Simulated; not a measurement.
## Reading a saddle point

A first-order saddle point of C2H7NSi, singlet, PBE0-D4/def2-TZVP, with one imaginary mode of 825i cm⁻¹:

Si1  (-0.445, 0.853, -1.384)
H2  (-0.469, -0.543, -0.521)
H3  (0.676, 0.782, -2.348)
H4  (-1.601, 0.244, -2.164)
H5  (-1.066, 2.141, -0.974)
N6  (0.894, 1.139, 0.146)
C7  (0.450, 0.070, 0.466)
C8  (0.399, -0.979, 1.500)
H9  (0.706, -1.940, 1.084)
H10  (-0.617, -1.077, 1.887)
H11  (1.074, -0.690, 2.307)
(Å)

Program: an electronic-structure code. Basis: def2-TZVPP and def2-QZVPP. Cores are frozen in the correlated methods. Extrapolation: Hartree–Fock as exp(−7.88 √X), correlation as X^−2.97.

Q: Which contacts change along the imaginary mode, and what lies on either side? (A judgement: the text doesn't fix the answer.)

A: The calculation gives: The step is C₂H₃N (CC#N) + SiH₄ → C₂H₇NSi (CC=N[SiH3]), with the molecules in contact on both sides. Shortening one way: Si1–N6, H2–C7; lengthening the same way: Si1–H2.
```tsv
pair	one side (Å)	saddle (Å)	other side (Å)
Si1–N6	3.53	2.05	1.74
H2–C7	3.10	1.48	1.11
Si1–H2	1.49	1.64	2.86
```

Q: Which side is lower, and how far does the saddle lie above each? (Judge from chemistry; the value comes from the calculation.)

A: By the calculation: The side with Si1–N6, H2–C7 short is lower by 0.733 eV; the saddle lies 3.065 eV above it and 2.332 eV above the other (CCSD(T) at an estimated basis limit (MP2 extrapolated from triple and quadruple zeta, plus CCSD(T) − MP2 in triple zeta); electronic energies).

T1 diagnostic: at most 0.016.

For scale, one of the runs: CCSD(T)/def2-TZVPP, 233 basis functions, launched by `dft run in.yaml --threads 4 --pin off --events-out ev --progress --plain --max-ram 9574MiB`. Time: 81 s of wall clock on 4 CPU threads of an Arm Neoverse V2; the host was shared. Peak host memory: 4.1 GiB.
